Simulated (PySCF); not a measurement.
Members of one series of related molecules.

All values: PBE0/pcSseg-1 (PySCF) at GFN2-xTB geometries, gas phase, one conformer each.

(1) Rank by HOMO–LUMO gap, lowest first.
A. `CC(=O)O[C@@H]1CC[Si]1(N)N`
B. `C[C@H]1CC[Si]1(N)N`
C. `C1[Si]([C@H](/C=N\C)C1)(N)N`
D. `N[Si]1(N)CC[C@@H]1C=O`
E. `C([C@@H]1CC[Si]1(N)N)(C)=C`
F. `[C@@H]1(CC[Si]1(N)N)CN`

(2) Rank by HOMO energy, highest first.
A. `N[Si]1(N)CC[C@@H]1N([SiH3])[SiH3]`
B. `[C@H]1(C(N)=O)CC[Si]1(N)N`
C. `C=C(C)[C@H]1[Si](CC1)(N)N`
D. `N[Si]1(N)CC[C@H]1N[SiH3]`
E. `N[Si]1(CC[C@H]1/C=N\C)N`

(3) Rank by LUMO energy, highest first.
A. `CCO[C@@H]1CC[Si]1(N)N`
B. `N[Si]1(N)CC[C@@H]1C=O`
C. `NC(=O)[C@H]1CC[Si]1(N)N`
D. `N[Si]1(N)CC[C@@H]1N([SiH3])[SiH3]`
E. `C[C@H]1CC[Si]1(N)N`
F. `N[Si]1(N)CC[C@H]1N[SiH3]`

Results:

(1) D (6.45 eV), C (6.66 eV), E (6.89 eV), F (7.11 eV), A (7.24 eV), B (7.68 eV).

(2) D (-5.86 eV), C (-6.10 eV), E (-6.32 eV), A (-6.55 eV), B (-6.78 eV).

(3) A (1.31 eV), E (1.06 eV), C (0.90 eV), F (0.58 eV), D (0.22 eV), B (-0.28 eV).

All values together:

```tsv
SMILES	formula	μ (D)	HOMO (eV)	LUMO (eV)	lowest IAO charge (e)	highest IAO charge (e)	lowest Hirshfeld charge (e)	highest Hirshfeld charge (e)
C=C(C)[C@@H]1CC[Si]1(N)N	C6H14N2Si	1.20	-6.10	0.79	-0.835 (N)	+1.253 (Si)	-0.318 (N)	+0.444 (Si)
NC(=O)[C@H]1CC[Si]1(N)N	C4H11N3OSi	4.15	-6.78	0.90	-0.840 (N)	+1.272 (Si)	-0.320 (N)	+0.447 (Si)
NC[C@H]1CC[Si]1(N)N	C4H13N3Si	3.15	-6.23	0.88	-0.839 (N)	+1.243 (Si)	-0.320 (N)	+0.439 (Si)
N[Si]1(N)CC[C@@H]1C=O	C4H10N2OSi	3.63	-6.73	-0.28	-0.835 (N)	+1.279 (Si)	-0.312 (N)	+0.462 (Si)
N[Si]1(N)CC[C@H]1N[SiH3]	C3H13N3Si2	3.02	-5.86	0.58	-0.850 (N)	+1.213 (Si)	-0.325 (N)	+0.432 (Si)
C/N=C\[C@@H]1CC[Si]1(N)N	C5H13N3Si	3.97	-6.32	0.34	-0.842 (N)	+1.260 (Si)	-0.317 (N)	+0.453 (Si)
C[C@H]1CC[Si]1(N)N	C4H12N2Si	0.78	-6.62	1.06	-0.839 (N)	+1.246 (Si)	-0.321 (N)	+0.439 (Si)
CCO[C@@H]1CC[Si]1(N)N	C5H14N2OSi	0.65	-6.73	1.31	-0.837 (N)	+1.250 (Si)	-0.319 (N)	+0.436 (Si)
N[Si]1(N)CC[C@@H]1N([SiH3])[SiH3]	C3H15N3Si3	1.38	-6.55	0.22	-0.834 (N)	+1.230 (Si)	-0.317 (N)	+0.437 (Si)
N[Si]1(N)CC[C@@H]1F	C3H9FN2Si	2.20	-6.82	0.95	-0.838 (N)	+1.249 (Si)	-0.318 (N)	+0.441 (Si)
CC(=O)O[C@@H]1CC[Si]1(N)N	C5H12N2O2Si	0.83	-6.61	0.63	-0.848 (N)	+1.259 (Si)	-0.321 (N)	+0.430 (Si)
```

Conformers: `[CH2:1]=[C:2]([CH3:3])[C@@H:4]1[CH2:5][CH2:6][Si:7]1([NH2:8])[NH2:9]` with C1–C2–C4–C5 -145°, C6–Si7–N8–H -92° and 45°, C6–Si7–N9–H -43° and -179°, C2–C4–C5–C6 -130°, C4–C5–C6–Si7 8°, C5–C6–Si7–N8 -114°, C2–C4–Si7–C6 129°; `[NH2:1][C:2](=[O:3])[C@H:4]1[CH2:5][CH2:6][Si:7]1([NH2:8])[NH2:9]` with H–N1–C2–O3 -9° and -167°, N1–C2–C4–C5 162°, C6–Si7–N8–H 113° and -25°, C6–Si7–N9–H 51° and -86°; `[NH2:1][CH2:2][C@H:3]1[CH2:4][CH2:5][Si:6]1([NH2:7])[NH2:8]` with H–N1–C2–C3 58° and -59°, N1–C2–C3–C4 -171°, C5–Si6–N7–H -102° and 35°, C5–Si6–N8–H 94° and -43°; `[NH2:1][Si:2]1([NH2:3])[CH2:4][CH2:5][C@@H:6]1[CH:7]=[O:8]` with H–N1–Si2–N3 -174° and -38°, N1–Si2–N3–H -42° and 178°, C5–C6–C7–O8 165°; `[NH2:1][Si:2]1([NH2:3])[CH2:4][CH2:5][C@H:6]1[NH:7][SiH3:8]` with H–N1–Si2–N3 -41° and 179°, N1–Si2–N3–H -67° and 67°, C5–C6–N7–Si8 -158°, N1–Si2–C4–C5 98°, Si2–C4–C5–C6 12°, C4–C5–C6–N7 -137°, N1–Si2–C6–C5 -107°; `[CH3:1]/[N:2]=[CH:3]\[C@@H:4]1[CH2:5][CH2:6][Si:7]1([NH2:8])[NH2:9]` with N2–C3–C4–C5 -176°, C6–Si7–N8–H -62° and 79°, C6–Si7–N9–H 22° and -122°; `[CH3:1][C@H:2]1[CH2:3][CH2:4][Si:5]1([NH2:6])[NH2:7]` with C4–Si5–N6–H 90° and -45°, C4–Si5–N7–H 179° and 44°, C1–C2–C3–C4 135°, C2–C3–C4–Si5 -12°, C3–C4–Si5–N6 121°, C1–C2–Si5–C4 -128°; `[CH3:1][CH2:2][O:3][C@@H:4]1[CH2:5][CH2:6][Si:7]1([NH2:8])[NH2:9]` with C1–C2–O3–C4 177°, C2–O3–C4–C5 -77°, C6–Si7–N8–H 180° and 41°, C6–Si7–N9–H 76° and -63°; `[NH2:1][Si:2]1([NH2:3])[CH2:4][CH2:5][C@@H:6]1[N:7]([SiH3:8])[SiH3:9]` with H–N1–Si2–N3 -176° and -43°, N1–Si2–N3–H -176° and -38°, C5–C6–N7–Si8 79°, N1–Si2–C4–C5 -112°, Si2–C4–C5–C6 -17°, C4–C5–C6–N7 147°, N1–Si2–C6–C5 92°; `[NH2:1][Si:2]1([NH2:3])[CH2:4][CH2:5][C@@H:6]1[F:7]` with H–N1–Si2–N3 -172° and -38°, N1–Si2–N3–H -40° and -177°; `[CH3:1][C:2](=[O:3])[O:4][C@@H:5]1[CH2:6][CH2:7][Si:8]1([NH2:9])[NH2:10]` with C1–C2–O4–C5 -178°, C2–O4–C5–C6 156°, C7–Si8–N9–H 46° and 176°, C7–Si8–N10–H 107° and -32°, O4–C5–C6–C7 -139°, C5–C6–C7–Si8 18°, C6–C7–Si8–N9 -137°, O4–C5–Si8–C7 133°.

Cost: 11 timed runs behind this (PBE0/pcSseg-1 NMR shielding; inputs of 16 to 24 atoms) took 54 s to 3.1 min of wall time each (median 92 s), on one thread of various Arm Neoverse and Intel Xeon processors. The hosts were shared, so the times are rough.
